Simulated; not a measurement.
All-electron atom: C4+ in 1s1 2p1 (not the ground configuration).

Method: non-relativistic Kohn-Sham, B86b exchange with PBE correlation, spin-polarised, spherical densities, point nucleus; open shells are filled with parallel spins first; computed with a radial shooting solver on a logarithmic mesh with Libxc functionals.

Energy parts (hartree):
| part | energy |
|---|---|
| total | -21.22309 |
| kinetic | 21.21142 |
| electron-nucleus | -43.63232 |
| Hartree | 3.60579 |
| exchange-correlation | -2.40799 |

Orbitals (lengths in bohr, moments of r in powers of bohr; <r^-3> diverges for s and p1/2; r(max) is where P^2 peaks):
orbital  occ.  eigenvalue (hartree)  r(max)  <r^-3>     <r>  <1/r>
1s up       1             -15.41292  0.1666       -  0.2530  5.964
2p up       1              -2.86224  0.7653   6.299  0.9664  1.308

The highest occupied level is 2p up at -77.885 eV. Virial ratio -V/T = 2.00055. The spin density at the nucleus is 68.64 e/bohr^3 (1s 68.64), a Fermi contact field of 3.6e+03 T. The electron density at the nucleus is 68.64 e/bohr^3.

Timing: the run behind this needed 0.04 s on one thread (processor not recorded).
